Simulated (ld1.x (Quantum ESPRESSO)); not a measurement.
**iron: TM pseudisation with revPBE, scalar-relativistic reference atom.**

iron, norm-conserving Troullier–Martins (Kleinman–Bylander form), made with ld1.x (Quantum ESPRESSO) 7.5 (revPBE, scalar-relativistic). Core [Ar], reference 3d6 4s2 4p0. Waves: 4p (bound, empty): rc 2.20 bohr; 3d (bound): rc 0.85 bohr; 4f channel at 0.3 Ry: rc 2.15 bohr; 4s (bound): rc 1.75 bohr. Local part: the s channel. Core correction: none.

All-electron outer shells of the reference configuration (revPBE, scalar-relativistic, ld1.x):

```
shell  level (eV)  outermost node (bohr)  outermost maximum (bohr)
   3s      -94.07                   0.33                      0.70
   3p      -60.04                   0.30                      0.72
   3d       -7.45                      –                      0.72
   4s       -5.23                   1.00                      2.41
   4p       -1.30                   1.10                      3.33
```

What the tests gave:

```json
{
 "Cutoffs needed": "260 Ry and over 300 Ry (the cutoffs (Ry, on a coarse ladder) from which the occupation-weighted sum of valence levels, in a spherical-Bessel basis at the reference potential, stays within 10 and 1 mRy of its value at 400 Ry)",
 "Ghost test": "no extra level below or beside the all-electron valence levels (p, d, f, s tested) (spherical-Bessel basis up to 400 Ry, 20 bohr box)",
 "Configuration tests": "4 of 7 tests not solved or not reliable; not counted: 3d4 4s0 4p0 (solver errors, printed error -1.7 eV)"
}
```

Generation and tests took about 1.9 s on one core of a shared server CPU.
